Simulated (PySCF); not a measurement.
Series: inverted singlet-triplet and singlet-fission chromophores. Gas-phase values, no solvent. Each species was relaxed from one start; no search for lower structures was made at this level. Strings in code marks are SMILES.

These are PySCF 2.14.0 with PBE-D3(BJ)/def2-SVP values and carry that method's errors. Excitations are Tamm–Dancoff values on a coarser integration grid. The basis has no diffuse functions, so Rydberg states are missing or too high.

```csv
species,brightest of the four lowest singlets (TDA) (eV),S1 oscillator strength,S1–T1 gap (TDA) (eV),S1 excitation (TDA) (eV),HOMO–LUMO gap (eV)
pentalene `C1=CC2=CC=CC2=C1`,3.79,0.000,0.71,1.44,1.04
azulene `c1ccc2cccc-2cc1`,–,0.010,0.45,2.37,2.06
calicene `C1=CC(=C2C=C2)C=C1`,5.22,0.002,0.02,2.12,2.11
sesquifulvalene `C1=CC=CC(=C2C=CC=C2)C=C1`,3.91,0.003,0.09,1.54,1.49
```
